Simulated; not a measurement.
Reactions of CH8NOScSi (`[CH3][Sc]([NH2])[O][SiH3]`).

Calculated with an electronic-structure code (gas phase, PBE0-D4/def2-TZVP geometries, no zero-point term in ΔE). CBS: MP2 limit from def2 TZ/QZ plus the TZ coupled-cluster correction, frozen cores. This one scheme is used for every species. Functionals use def2-TZVPP. For Sc outer-core shells are correlated without core-valence functions, which leaves a few kJ/mol of doubt a bond. Scalar relativity is left out up to krypton. One conformer a species, not always the lowest.

```json
{"reaction": "`[CH3][Sc]([NH2])[O][SiH3]` + NH₃ → `[CH3][Sc]([NH2])[NH2]` + `O[SiH3]`", "CCSD(T)/CBS(def2) (kcal/mol)": "25.8"}
{"reaction": "`[CH3][Sc]([NH2])[O][SiH3]` + CH₃OH → `C[O][Sc]([CH3])[O][SiH3]` + NH₃", "CCSD(T)/CBS(def2) (kcal/mol)": "?"}
{"reaction": "`[CH3][Sc]([NH2])[O][SiH3]` + H₂O → `[NH2][Sc]([OH])[O][SiH3]` + CH₄", "CCSD(T)/CBS(def2) (kcal/mol)": "-47.3"}
{"reaction": "`[CH3][Sc]([NH2])[O][SiH3]` + CH₄ → `[CH3][Sc]([CH3])[NH2]` + `O[SiH3]`", "CCSD(T)/CBS(def2) (kcal/mol)": "?"}
{"reaction": "`[CH3][Sc]([NH2])[O][SiH3]` + HCl → `[CH3][Sc]([Cl])[O][SiH3]` + NH₃", "CCSD(T)/CBS(def2) (kcal/mol)": "-28.8"}
{"reaction": "`[CH3][Sc]([NH2])[O][SiH3]` + `O[SiH3]` → `[NH2][Sc]([O][SiH3])[O][SiH3]` + CH₄", "CCSD(T)/CBS(def2) (kcal/mol)": "-54.9"}
```

Task: Fill in the missing values. (Best estimate.)

Result: Computed: `[CH3][Sc]([NH2])[O][SiH3]` + CH₃OH → `C[O][Sc]([CH3])[O][SiH3]` + NH₃: -19.8 kcal/mol; `[CH3][Sc]([NH2])[O][SiH3]` + CH₄ → `[CH3][Sc]([CH3])[NH2]` + `O[SiH3]`: +55.9 kcal/mol.

Largest T1 diagnostic: 0.015, for `[NH2][Sc]([OH])[O][SiH3]`.

Wall times of runs on species here (2 to 15 atoms): PBE0-D4/def2-TZVPP single point (13 runs), 0.2 to 9.6 s each on 2 to 4 threads, plus one NVIDIA H100 GPU for 5 of the runs; PBE0-D4/def2-TZVP vibrational analysis (13 runs), 0.8 s to 3.6 min each on 2 to 4 threads, plus one NVIDIA H100 GPU for 5 of the runs. They ran on various AMD EPYC and Arm Neoverse processors (where recorded). Some hosts and some GPUs were shared, and the program was a development build.
